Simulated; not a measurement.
Kinetic energies: the exact non-interacting value of the Kohn-Sham orbitals and orbital-free approximations, as 100 (|E| - |E exact|)/|E exact|, negative where the magnitude is too small. Species: Pd [Kr] 4d10; Ir4+ [Xe] 4f14 5d5; Fr25+ [Kr] 4d10 4f14 5s2; Mo+ [Kr] 4d5. Calculated with a radial shooting solver on a logarithmic mesh with Libxc functionals: non-relativistic Kohn-Sham, exchange-only B88, spin-polarised, spherical densities, point nucleus. Every spin shell is full or empty, so the densities are truly spherical. Functionals are evaluated on that one density, not self-consistently.

functional	Pd	Ir4+	Fr25+	Mo+
exact (hartree)	4938.02	16803.1	22224.7	3975.36
Thomas-Fermi	-5.43	-4.70	-4.54	-5.58
TF + vW	+37.28	+31.19	+30.38	+38.46
TF + vW/9	-0.68	-0.71	-0.66	-0.68
APBEK	+0.13	+0.03	+0.05	+0.14
revAPBEK	+0.31	+0.17	+0.19	+0.33
Pearson	-0.95	-0.87	-0.83	-0.97
PG1	+15.58	+12.58	+12.28	+16.19
DePristo-Kress	-0.08	-0.22	-0.19	-0.06
Ernzerhof	-0.39	-0.49	-0.45	-0.37

Run times: 4 timed runs behind this needed 0.28 to 0.38 s of wall time each, on one thread (processor not recorded).
